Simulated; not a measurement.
Reactions of C$_{3}$H$_{5}$BF$_{2}$ (`FB(F)C1CC1`).

Calculated with an electronic-structure code (gas phase, PBE0-D4/def2-TZVP geometries, no zero-point term in ΔE). CCSD(T)/CBS adds triple-zeta CCSD(T) − MP2 to the extrapolated MP2 energy (def2 sets, frozen cores). This one scheme is used for every species. Functionals use def2-TZVPP. B3LYP here is the variant with VWN-RPA as its local correlation; programs differ in this. Elements past krypton have def2 core potentials. For Sb, Se outer-core shells are correlated without core-valence functions, which leaves a few kJ/mol of doubt a bond. Scalar relativity is left out up to krypton. One conformer a species, not always the lowest.

```json
{"reaction": "`FB(F)C1CC1` + `C=CCC` → `C=CCB(F)F` + `CC1CC1`", "CCSD(T)/CBS(def2) (kcal/mol)": "?"}
{"reaction": "`FB(F)C1CC1` + ethylene → `C=CB(F)F` + `C1CC1`", "CCSD(T)/CBS(def2) (kcal/mol)": "1.4"}
{"reaction": "`FB(F)C1CC1` + `C=NCO` → `C=NB(F)F` + `OCC1CC1`", "CCSD(T)/CBS(def2) (kcal/mol)": "-10.5"}
{"reaction": "`FB(F)C1CC1` + H₂O → `OC1CC1` + `FBF`", "CCSD(T)/CBS(def2) (kcal/mol)": "26.5"}
{"reaction": "`FB(F)C1CC1` + `N[SiH2][SiH3]` → `N[SiH2]B(F)F` + `[SiH3]C1CC1`", "CCSD(T)/CBS(def2) (kcal/mol)": "11.9"}
{"reaction": "`FB(F)C1CC1` + `[SiH3][CH2][SbH2]` → `FB(F)[CH2][SbH2]` + `[SiH3]C1CC1`", "CCSD(T)/CBS(def2) (kcal/mol)": "1.3"}
{"reaction": "`FB(F)C1CC1` + `CO[SiH3]` → `COB(F)F` + `[SiH3]C1CC1`", "CCSD(T)/CBS(def2) (kcal/mol)": "?"}
{"reaction": "`FB(F)C1CC1` + dimethylamine → `CN(C)B(F)F` + `C1CC1`", "CCSD(T)/CBS(def2) (kcal/mol)": "-22.6"}
{"reaction": "`FB(F)C1CC1` + NH₃ → `NC1CC1` + `FBF`", "CCSD(T)/CBS(def2) (kcal/mol)": "21.9"}
{"reaction": "`FB(F)C1CC1` + `C[SeH]` → `C[Se]B(F)F` + `C1CC1`", "CCSD(T)/CBS(def2) (kcal/mol)": "?"}
```

(1) Fill in the missing values. (An estimate is asked.)

Largest T1 diagnostic: 0.013, for `C=NB(F)F`.

Results:

(1) Computed: `FB(F)C1CC1` + `C=CCC` → `C=CCB(F)F` + `CC1CC1`: +3.4 kcal/mol; `FB(F)C1CC1` + `CO[SiH3]` → `COB(F)F` + `[SiH3]C1CC1`: -4.3 kcal/mol; `FB(F)C1CC1` + `C[SeH]` → `C[Se]B(F)F` + `C1CC1`: -6.8 kcal/mol.

Wall times of runs on species here (3 to 13 atoms): PBE0-D4/def2-TZVPP single point (26 runs), 0.2 to 7.5 s each on 2 to 4 threads; PBE0-D4/def2-TZVP relaxation (26 runs), 0.8 to 45 s each on 2 to 4 threads; CCSD(T)/def2-TZVPP single point (26 runs), 0.3 s to 8 min each on 2 to 4 threads, plus one NVIDIA H100 GPU for one of the runs; PBE0-D4/def2-TZVP vibrational analysis (24 runs), 0.8 s to 3.2 min each on 2 to 4 threads. They ran on various AMD EPYC, Arm Neoverse and Intel Xeon processors (where recorded). Some hosts and some GPUs were shared with other jobs. The program was a development build.
